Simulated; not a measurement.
Results of a calculation; reference values are marked as such.
Numerical settings for the astatine ion At+, [Hg] 6p4. Code: a radial shooting solver on a logarithmic mesh with Libxc functionals. Model: scalar-relativistic Kohn-Sham, SCAN, spin-polarised, spherical densities, finite nucleus; open shells are filled with parallel spins first (spin-orbit coupling, left out, can overturn this in heavy ions); meta-GGA in the generalised Kohn-Sham scheme; Fermi nuclear charge, rms radius 5.5391 fm. The defaults (mesh step 0.008 in ln r, mesh end at 40 bohr or more with all orbitals vanishing there, Anderson mixing 0.5 over 9 steps, residual threshold near 1e-9 with the energy settled to 1e-9 hartree or 1e-11 of itself, here a cap of 64 iterations) give E = -22863.097 hartree and 6p at -13.753 eV in 18 iterations. Run on one thread of a shared host, so times are rough (Intel(R) Xeon(R) 6975P-C): 0.29 s of CPU time, 0.29 s wall, 18 iterations on 2360 mesh points. Changes against that run (0 stands for a change within the tolerance of the run):

| setting | iterations | converged | E (mhartree) | e(6p) (meV) | CPU (s) |
|---|---|---|---|---|---|
| mesh step in ln r 0.2 | 2 | no | diverged | - | 0.01 |
| mesh step in ln r 0.005 | 21 | yes | +0.251 | +0.21 | 0.52 |
| mesh step in ln r 0.003 | 25 | yes | +0.255 | +0.19 | 1 |
| mesh end (bohr) 400 | 17 | yes | +0.0668 | -0.019 | 0.3 |
| mesh end (bohr) 20 | 18 | yes | -0.0057 | -0.0113 | 0.3 |
| residual threshold 1e-13 | 47 | yes | 0 | -0.00363 | 0.53 |
| residual threshold 1e-16 | 64 | no | 0 | -0.00363 | 0.6 |
| mixing 1.5 | 18 | yes | 0 | +0.00505 | 0.31 |
| linear mixing, mixing 0.2 | 64 | no | +0.00167 | +0.159 | 0.95 |
| linear mixing, mixing 0.5 | 43 | yes | 0 | 0 | 0.6 |
| mixing history 2 | 26 | yes | 0 | -0.00355 | 0.39 |
| iteration cap 5 | 5 | no | +12.6 | +89 | 0.11 |

No run marked as converged misses the energy by more than 1 mhartree. A mesh that ends early acts as a hard wall.
